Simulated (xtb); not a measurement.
xtb input (GFN2-xTB):

```bash
xtb mol.xyz --gfn 2 --ohess tight --chrg -1 --uhf 1
```
mol.xyz:
```
3

Zn    -0.02136157    -0.03343786    -0.01695989
H      0.25727176    -1.48114075     0.06402001
H     -0.23046942     1.43911764    -0.10521718
```

Output:

```
-----------------------------------------------------------
     |                   =====================                   |
     |                           x T B                           |
     |                   =====================                   |
     |                         S. Grimme                         |
     |          Mulliken Center for Theoretical Chemistry        |
     |                    University of Bonn                     |
      -----------------------------------------------------------

   xtb is free software: you can redistribute it and/or modify it under
   the terms of the GNU Lesser General Public License as published by
   the Free Software Foundation, either version 3 of the License, or
   (at your option) any later version.

   xtb is distributed in the hope that it will be useful,
   but WITHOUT ANY WARRANTY; without even the implied warranty of
   MERCHANTABILITY or FITNESS FOR A PARTICULAR PURPOSE.  See the
   GNU Lesser General Public License for more details.

   Cite this work as:
   * C. Bannwarth, E. Caldeweyher, S. Ehlert, A. Hansen, P. Pracht,
     J. Seibert, S. Spicher, S. Grimme, WIREs Comput. Mol. Sci., 2020, 11,
     e01493. DOI: 10.1002/wcms.1493

   for GFN2-xTB:
   * C. Bannwarth, S. Ehlert and S. Grimme., J. Chem. Theory Comput., 2019,
     15, 1652-1671. DOI: 10.1021/acs.jctc.8b01176
   for GFN1-xTB:
   * S. Grimme, C. Bannwarth, P. Shushkov, J. Chem. Theory Comput., 2017,
     13, 1989-2009. DOI: 10.1021/acs.jctc.7b00118
   for GFN0-xTB:
   * P. Pracht, E. Caldeweyher, S. Ehlert, S. Grimme, ChemRxiv, 2019, preprint.
     DOI: 10.26434/chemrxiv.8326202.v1
   for GFN-FF:
   * S. Spicher and S. Grimme, Angew. Chem. Int. Ed., 2020, 59, 15665-15673.
     DOI: 10.1002/anie.202004239

   for ALPB and GBSA implicit solvation:
   * S. Ehlert, M. Stahn, S. Spicher, S. Grimme, J. Chem. Theory Comput.,
     2021, 17, 4250-4261. DOI: 10.1021/acs.jctc.1c00471

   for ddCOSMO and CPCM-X implicit solvation:
   * M. Stahn, S. Ehlert, S. Grimme, J. Phys. Chem. A,
     2023, XX, XXXX-XXXX. DOI: 10.1021/acs.jpca.3c04382

   for DFT-D4:
   * E. Caldeweyher, C. Bannwarth and S. Grimme, J. Chem. Phys., 2017,
     147, 034112. DOI: 10.1063/1.4993215
   * E. Caldeweyher, S. Ehlert, A. Hansen, H. Neugebauer, S. Spicher,
     C. Bannwarth and S. Grimme, J. Chem. Phys., 2019, 150, 154122.
     DOI: 10.1063/1.5090222
   * E. Caldeweyher, J.-M. Mewes, S. Ehlert and S. Grimme, Phys. Chem. Chem. Phys.
     2020, 22, 8499-8512. DOI: 10.1039/D0CP00502A

   for sTDA-xTB:
   * S. Grimme and C. Bannwarth, J. Chem. Phys., 2016, 145, 054103.
     DOI: 10.1063/1.4959605

   in the mass-spec context:
   * V. Asgeirsson, C. Bauer and S. Grimme, Chem. Sci., 2017, 8, 4879.
[...]
     1  30 Zn   1.208 --     2 H    0.605     3 H    0.603
     2   1 H    0.656 --     1 Zn   0.605
     3   1 H    0.654 --     1 Zn   0.603
 ---------------------------------------------------------------------------

Topologies differ in total number of bonds
Writing topology from bond orders to xtbtopo.mol

molecular dipole:
                 x           y           z       tot (Debye)
 q only:       -1.063      -0.132       0.133
   full:       -0.952      -0.114       0.123       2.457
molecular quadrupole (traceless):
                xx          xy          yy          xz          yz          zz
 q only:        4.426       2.528      -9.739      -0.041       0.884       5.313
  q+dip:        4.203       2.376      -9.115      -0.051       0.822       4.912
   full:        3.483       2.584     -10.929       0.195       1.117       7.445

           -------------------------------------------------
          |                Geometry Summary                 |
           -------------------------------------------------

      molecular mass/u    :       67.3936640
   center of mass at/Å    :       -0.7640146      -0.1514790       0.0502838
  moments of inertia/u·Å² :        0.2929101E+01   0.5182852E+01   0.8111953E+01
rotational constants/cm⁻¹ :        0.5755225E+01   0.3252578E+01   0.2078123E+01

           -------------------------------------------------
          |               Frequency Printout                |
           -------------------------------------------------
 projected vibrational frequencies (cm⁻¹)
eigval :       -0.00    -0.00     0.00     0.00     0.00     0.00
Molecule has the following symmetry elements: (C2) 2*(sigma)
It seems to be the C2v point group
eigval :      579.35   849.90  1034.39
 reduced masses (amu)
   1:  1.04   2: 62.02   3: 65.35   4: 63.05   5:  2.04   6:  2.50   7:  2.01   8:  2.24
   9:  1.93
 IR intensities (km·mol⁻¹)
   1:286.33   2: 17.18   3:  0.25   4:  1.79   5:277.46   6:214.71   7:441.06   8:******
   9:873.62
 Raman intensities (Ä⁴*amu⁻¹)
   1:  0.00   2:  0.00   3:  0.00   4:  0.00   5:  0.00   6:  0.00   7:  0.00   8:  0.00
   9:  0.00
 output can be read by thermo (or use thermo option).
 writing <g98.out> molden fake output.
 recommended (thermochemical) frequency scaling factor: 1.0
           -------------------------------------------------
          |             Thermodynamic Functions             |
           -------------------------------------------------

c2v symmetry found (for desy threshold:  0.10E+00) used in thermo

          ...................................................
          :                      SETUP                      :
          :.................................................:
          :  # frequencies                           3      :
          :  # imaginary freq.                       0      :
          :  linear?                             false      :
          :  only rotor calc.                    false      :
          :  symmetry                              c2v      :
          :  rotational number                       2      :
          :  scaling factor                  1.0000000      :
          :  rotor cutoff                   50.0000000 cm⁻¹ :
          :  imag. cutoff                  -20.0000000 cm⁻¹ :
          :.................................................:

    mode    ω/cm⁻¹     T·S(HO)/kcal·mol⁻¹    T·S(FR)/kcal·mol⁻¹   T·S(vib)
   ------------------------------------------------------------------------
   ------------------------------------------------------------------------

   temp. (K)  partition function   enthalpy   heat capacity  entropy
                                   cal/mol     cal/K/mol   cal/K/mol   J/K/mol
 298.15  VIB   1.09                  168.865      1.989      0.738
         ROT   424.                  888.752      2.981     15.003
         INT   462.                 1057.618      4.970     15.741
         TR   0.535E+27             1481.254      4.968     38.524
         TOT                        2538.8717     9.9381    54.2652   227.0458

       T/K    H(0)-H(T)+PV         H(T)/Eh          T*S/Eh         G(T)/Eh
   ------------------------------------------------------------------------
    298.15    0.404595E-02    0.965854E-02    0.257832E-01   -0.161246E-01
   ------------------------------------------------------------------------

         :::::::::::::::::::::::::::::::::::::::::::::::::::::
         ::                  THERMODYNAMIC                  ::
         :::::::::::::::::::::::::::::::::::::::::::::::::::::
         :: total free energy          -1.704589629101 Eh   ::
         ::.................................................::
         :: total energy               -1.688464997931 Eh   ::
         :: zero point energy           0.005612585640 Eh   ::
         :: G(RRHO) w/o ZPVE           -0.021737216811 Eh   ::
         :: G(RRHO) contrib.           -0.016124631171 Eh   ::
         :::::::::::::::::::::::::::::::::::::::::::::::::::::

optimized geometry written to: xtbopt.xyz

           -------------------------------------------------
          | TOTAL ENERGY               -1.688464997931 Eh   |
          | TOTAL ENTHALPY             -1.678806462660 Eh   |
          | TOTAL FREE ENERGY          -1.704589629101 Eh   |
          | GRADIENT NORM               0.000274923176 Eh/α |
          | HOMO-LUMO GAP               5.531167690761 eV   |
           -------------------------------------------------

------------------------------------------------------------------------
------------------------------------------------------------------------
 total:
Note: The following floating-point exceptions are signalling: IEEE_DENORMAL
normal termination of xtb
 SCF:
 ANC optimizer:
 analytical hessian:
```
